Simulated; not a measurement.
# Molecular dynamics of GeH3N

Input file:

```yaml
crystal:
  periodic: [false, false, false]
  atoms:
    - { symbol: "N", position_ang: [-0.117617, -0.338865, 0.039131] }
    - { symbol: Ge, position_ang: [1.432731, 0.982128, -0.099533] }
    - { symbol: H, position_ang: [-0.165437, -1.105947, 0.72051] }
    - { symbol: H, position_ang: [-0.767759, -0.510087, -0.724925] }
    - { symbol: H, position_ang: [-0.331917, 0.899071, 0.023515] }
basis:
  gaussian: { orbitals: def2-SVP }
hamiltonian:
  xc: pbe0
md:
  timestep: 0.5
  n_steps: 200
  ensemble: nve
  temperature: 100.0
  initial_velocities: maxwell_boltzmann
  seed: 11994
```

Command:

```bash
$ dft run input.yaml --threads 1 --pin off --max-ram 2048MiB --backend cpu --events-out ev --progress --plain --runs-dir out
```

It starts at the highest image of a converged band. Of that band: Neighbouring images differ by up to 1.3 eV, so the band resolves the path poorly. A vibrational analysis at the climbing image gives one clearly imaginary mode, 1494i cm⁻¹: a first-order saddle point.

Output, in part (one step line in 7, the closing report, with atoms numbered from 0):

```
md step     0: t =     0.00 fs  T =   100.0 K  F+E_penalty+E_count = -58036.49492751 eV  E_kin = 0.038778 eV  conserved = -58036.45614951 eV  (29 SCF iters)
md step     7: t =     3.50 fs  T =    89.8 K  F+E_penalty+E_count = -58036.49076363 eV  E_kin = 0.034842 eV  conserved = -58036.45592161 eV  (29 SCF iters)
md step    14: t =     7.00 fs  T =   196.7 K  F+E_penalty+E_count = -58036.53184650 eV  E_kin = 0.076270 eV  conserved = -58036.45557637 eV  (30 SCF iters)
md step    21: t =    10.50 fs  T =   721.3 K  F+E_penalty+E_count = -58036.73605030 eV  E_kin = 0.279693 eV  conserved = -58036.45635709 eV  (36 SCF iters)
md step    28: t =    14.00 fs  T =  1530.4 K  F+E_penalty+E_count = -58037.05082522 eV  E_kin = 0.593463 eV  conserved = -58036.45736177 eV  (48 SCF iters)
md step    35: t =    17.50 fs  T =  1355.9 K  F+E_penalty+E_count = -58036.98168860 eV  E_kin = 0.525797 eV  conserved = -58036.45589119 eV  (47 SCF iters)
md step    42: t =    21.00 fs  T =  1472.4 K  F+E_penalty+E_count = -58037.02807786 eV  E_kin = 0.570986 eV  conserved = -58036.45709204 eV  (78 SCF iters)
md step    49: t =    24.50 fs  T =  1854.9 K  F+E_penalty+E_count = -58037.17725763 eV  E_kin = 0.719302 eV  conserved = -58036.45795584 eV  (56 SCF iters)
md step    56: t =    28.00 fs  T =  1439.9 K  F+E_penalty+E_count = -58037.01425038 eV  E_kin = 0.558383 eV  conserved = -58036.45586729 eV  (49 SCF iters)
md step    63: t =    31.50 fs  T =  1191.6 K  F+E_penalty+E_count = -58036.91884885 eV  E_kin = 0.462097 eV  conserved = -58036.45675193 eV  (48 SCF iters)
md step    70: t =    35.00 fs  T =  1304.5 K  F+E_penalty+E_count = -58036.96415903 eV  E_kin = 0.505862 eV  conserved = -58036.45829695 eV  (79 SCF iters)
md step    77: t =    38.50 fs  T =   814.8 K  F+E_penalty+E_count = -58036.77164224 eV  E_kin = 0.315955 eV  conserved = -58036.45568684 eV  (61 SCF iters)
md step    84: t =    42.00 fs  T =   419.5 K  F+E_penalty+E_count = -58036.61735197 eV  E_kin = 0.162661 eV  conserved = -58036.45469070 eV  (48 SCF iters)
md step    91: t =    45.50 fs  T =   689.1 K  F+E_penalty+E_count = -58036.72391740 eV  E_kin = 0.267219 eV  conserved = -58036.45669884 eV  (50 SCF iters)
md step    98: t =    49.00 fs  T =  1223.8 K  F+E_penalty+E_count = -58036.93231938 eV  E_kin = 0.474584 eV  conserved = -58036.45773549 eV  (100 SCF iters)
md step   105: t =    52.50 fs  T =   853.2 K  F+E_penalty+E_count = -58036.78679611 eV  E_kin = 0.330865 eV  conserved = -58036.45593062 eV  (50 SCF iters)
md step   112: t =    56.00 fs  T =   490.5 K  F+E_penalty+E_count = -58036.64540760 eV  E_kin = 0.190216 eV  conserved = -58036.45519197 eV  (52 SCF iters)
md step   119: t =    59.50 fs  T =  1512.6 K  F+E_penalty+E_count = -58037.04509800 eV  E_kin = 0.586552 eV  conserved = -58036.45854581 eV  (86 SCF iters)
md step   126: t =    63.00 fs  T =  1395.5 K  F+E_penalty+E_count = -58036.99877029 eV  E_kin = 0.541158 eV  conserved = -58036.45761196 eV  (89 SCF iters)
md step   133: t =    66.50 fs  T =   786.7 K  F+E_penalty+E_count = -58036.76020109 eV  E_kin = 0.305058 eV  conserved = -58036.45514309 eV  (83 SCF iters)
md step   140: t =    70.00 fs  T =  1430.8 K  F+E_penalty+E_count = -58037.01231974 eV  E_kin = 0.554851 eV  conserved = -58036.45746909 eV  (55 SCF iters)
md step   147: t =    73.50 fs  T =  1037.4 K  F+E_penalty+E_count = -58036.85960973 eV  E_kin = 0.402282 eV  conserved = -58036.45732763 eV  (75 SCF iters)
md step   154: t =    77.00 fs  T =   370.9 K  F+E_penalty+E_count = -58036.59934602 eV  E_kin = 0.143819 eV  conserved = -58036.45552697 eV  (40 SCF iters)
md step   161: t =    80.50 fs  T =   827.8 K  F+E_penalty+E_count = -58036.77710957 eV  E_kin = 0.320994 eV  conserved = -58036.45611579 eV  (83 SCF iters)
md step   168: t =    84.00 fs  T =  1022.6 K  F+E_penalty+E_count = -58036.85097194 eV  E_kin = 0.396554 eV  conserved = -58036.45441775 eV  (53 SCF iters)
md step   175: t =    87.50 fs  T =   415.2 K  F+E_penalty+E_count = -58036.61404260 eV  E_kin = 0.160994 eV  conserved = -58036.45304841 eV  (46 SCF iters)
md step   182: t =    91.00 fs  T =   798.2 K  F+E_penalty+E_count = -58036.76228046 eV  E_kin = 0.309539 eV  conserved = -58036.45274194 eV  (48 SCF iters)
md step   189: t =    94.50 fs  T =  1272.4 K  F+E_penalty+E_count = -58036.94709285 eV  E_kin = 0.493410 eV  conserved = -58036.45368278 eV  (50 SCF iters)
md step   196: t =    98.00 fs  T =  1058.1 K  F+E_penalty+E_count = -58036.86424688 eV  E_kin = 0.410302 eV  conserved = -58036.45394530 eV  (48 SCF iters)
md step   200: t =   100.00 fs  T =   967.4 K  F+E_penalty+E_count = -58036.82712962 eV  E_kin = 0.375119 eV  conserved = -58036.45201057 eV  (94 SCF iters)
Total energy: -58036.82714955 eV, -2132.8140589715 hartree
Atom 0 at    -0.314444    -0.417747     0.071711 Å, force     1.441174    -1.367248    -1.116088 eV/Å
Atom 1 at     1.481080     1.010657    -0.107238 Å, force    -0.112163    -0.332747    -0.069976 eV/Å
Atom 2 at    -0.379099    -1.247666     0.646967 Å, force     0.013837     0.501359     1.630963 eV/Å
Atom 3 at    -0.780793    -0.828480    -0.709460 Å, force     0.002855     0.048447    -1.837291 eV/Å
Atom 4 at    -0.853853     0.399681     0.184027 Å, force    -1.345703     1.150189     1.392392 eV/Å
Dipole moment:    -0.785246    -0.568226     0.045163 e Å
```

All steps were run. The conserved energy stayed within 0.83 meV per atom of its start (net change 0.83 meV per atom), so the integration is sound. The system heated up, since it started high on the potential surface and ran downhill. A run of 0.1 ps of so small a system gives no equilibrium averages. The orbitals stay closed-shell, which can raise the energy where a bond breaks towards radicals; this wasn't checked here.

The step under study would form N1–H5 and break Ge2–H5. These pairs go: N1–H5 1.26 → 0.99 Å, Ge2–H5 1.77 → 2.43 Å. In the last frame they stand as after the step (other bonds may differ from the relaxed reactants and products). It ends as one piece, GeH3N. Pairs count as bonded within 1.25 times the sum of covalent radii (0.12 Å more for H–H).

Last frame:

```xyz
5
Properties=species:S:1:pos:R:3
N -0.314 -0.418 0.072
Ge 1.481 1.011 -0.107
H -0.379 -1.248 0.647
H -0.781 -0.829 -0.710
H -0.854 0.400 0.184
```

Time of the run: 6.8 min on 1 thread of Arm Neoverse V2, with other jobs on the host, peak memory 0.22 GiB.
